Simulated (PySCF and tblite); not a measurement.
C5H9F3, numbered as in [CH3:1][CH2:2][CH2:3][CH2:4][C:5]([F:6])([F:7])[F:8].

Search: ETKDG and KDG, MMFF94s, GFN2-xTB, 90 starts; geometries at PBE0-D3(BJ)/def2-SVP. Energies: PBE0-D3(BJ)/def2-TZVP, with GFN2-xTB thermal terms (modes under about 100 cm⁻¹ blended into free rotors). Symmetry numbers and mirror images are counted. Conformers within 4 kcal/mol (GFN2-xTB free energy) were kept, 7 at most. Couplings: B3LYP/pcSseg-1 with pcJ-1 on H, F (gas phase; spin-dipole term only for pairs with B, N, F, Si or P). Couplings are for ¹⁹F, ¹H; a prime marks the second kind of pair between the same two sets of atoms. (PySCF 2.14, tblite 0.8.)

Torsions listed: C1–C2–C3–C4, C2–C3–C4–C5. Of a mirror pair one member is shown.

```tsv
conformer	shape	weight %
1	-179°, -178°	58.5
2	63°, 176°	36.8
3	-58°, -63°	4.6
4	-92°, 64°	0.2
```

Task: Give the couplings in each conformer and the averages at 298.15 K (pairs that fast motion interchanges averaged).

Result: 
```json
{"coupling": "⁵J(H2,F6)", "pairs": "6", "1": "0.6", "2": "0.8", "3": "1.6", "4": "0.7", "average (Hz)": "0.7"}
{"coupling": "³J(H4,F6)", "pairs": "6", "1": "9.9", "2": "9.8", "3": "10.6", "4": "11.3", "average (Hz)": "9.9"}
{"coupling": "²J(H1,H1)", "pairs": "3", "1": "-14.2", "2": "-14.4", "3": "-14.3", "4": "-14.3", "average (Hz)": "-14.3"}
{"coupling": "³J(H1,H2)", "pairs": "6", "1": "8.1", "2": "8.3", "3": "8.2", "4": "8.4", "average (Hz)": "8.2"}
{"coupling": "²J(H2,H2)", "pairs": "1", "1": "-14.7", "2": "-15.7", "3": "-15.8", "4": "-16.2", "average (Hz)": "-15.1"}
{"coupling": "³J(H2,H3)", "pairs": "2", "1": "14.8", "2": "3.5", "3": "4.5", "4": "0.5", "average (Hz)": "10.1"}
{"coupling": "³J(H2,H3′)", "pairs": "2", "1": "4.4", "2": "9.7", "3": "9.5", "4": "11.2", "average (Hz)": "6.6"}
{"coupling": "²J(H3,H3)", "pairs": "1", "1": "-14.6", "2": "-15.1", "3": "-16.1", "4": "-16.9", "average (Hz)": "-14.8"}
{"coupling": "³J(H3,H4)", "pairs": "2", "1": "15.3", "2": "15.6", "3": "4.0", "4": "3.9", "average (Hz)": "14.9"}
{"coupling": "³J(H3,H4′)", "pairs": "2", "1": "4.3", "2": "4.3", "3": "10.2", "4": "10.1", "average (Hz)": "4.6"}
{"coupling": "²J(H4,H4)", "pairs": "1", "1": "-15.6", "2": "-15.5", "3": "-16.7", "4": "-16.6", "average (Hz)": "-15.6"}
```

Computed couplings to fluorine can be off by tens of per cent at such levels.

F–F couplings are left out: such levels miss them by tens of Hz and can give the wrong sign.

Timing: the run behind this (17 atoms in its input) took 7.2 min of wall time on one thread of Arm Neoverse V2. The host was shared, so the time is rough.
